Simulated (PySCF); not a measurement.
Screening by computed properties: pick the candidate that meets the target.

Species are written as SMILES; each is one conformer at its optimised geometry, gas phase, non-relativistic unless stated. Electronic properties by PySCF.

Dipoles, sizes and rotational constants follow the conformer. The torsions of the flexible species, by atom-mapped SMILES:
- `[CH3:1][O:2][C:3](=[O:4])[c:5]1[cH:6][cH:7][cH:8][o:9]1`: C1–O2–C3–O4 0°, O2–C3–C5–C6 180°
- `[CH3:1][c:2]1[n:3][n:4][c:5]([CH:6]([CH3:7])[CH3:8])[o:9]1`: N4–C5–C6–C7 -61°
- `[CH3:1][C:2](=[O:3])[O:4]/[CH:5]=[CH:6]/[CH:7]=[CH:8]/[CH:9]=[O:10]`: C1–C2–O4–C5 180°, C2–O4–C5–C6 180°, C5–C6–C7–C8 180°, C7–C8–C9–O10 0°
- `[CH3:1][NH:2][Si@H:3]([S:4][SiH3:5])[N:6]([CH3:7])[CH3:8]`: C1–N2–Si3–S4 -172°, N2–Si3–S4–Si5 56°, N2–Si3–N6–C7 -56°
- `[CH2:1]=[C:2]1[C:3]([C:4]#[N:5])=[C:6]1[O:7][CH:8]=[O:9]`: C3–C6–O7–C8 0°, C6–O7–C8–O9 0°
- `[CH3:1][O:2][C:3]1([CH3:4])[C:5](=[O:6])[CH:7]=[CH:8][C:9]1=[O:10]`: C1–O2–C3–C4 180°

Problem. Wanted: dipole moment between 3 D and 4 D (PBE0/pcSseg-1) and HOMO–LUMO gap above 5 eV (PBE0/pcSseg-1), at GFN2-xTB geometries. Which candidate meets both?
A. `Cc1nnc(C(C)C)o1`
B. `C=C1C(C#N)=C1OC=O`
C. `C(/C=O)=C\C=C\OC(C)=O`
D. `CN[Si@H](S[SiH3])N(C)C`
E. `COC(=O)c1ccco1`
F. `COC1(C)C(=O)C=CC1=O`

Solution. A. Computed values:
```
               species  dipole moment  HOMO–LUMO gap
        COC(=O)c1ccco1         1.85 D        5.89 eV
CN[Si@H](S[SiH3])N(C)C         2.36 D        6.77 eV
   COC1(C)C(=O)C=CC1=O         2.75 D        4.17 eV
       Cc1nnc(C(C)C)o1         3.43 D        7.42 eV
     C=C1C(C#N)=C1OC=O         4.84 D        4.46 eV
 C(/C=O)=C\C=C\OC(C)=O         5.26 D        4.69 eV
```

Cost: 6 timed runs behind this (PBE0/pcSseg-1 NMR shielding; inputs of 12 to 22 atoms) took 19 s to 2.2 min of wall time each (median 49 s), on one thread of various AMD EPYC, Arm Neoverse and Intel Xeon processors (where recorded). Some hosts were shared with other jobs, which can slow a run.
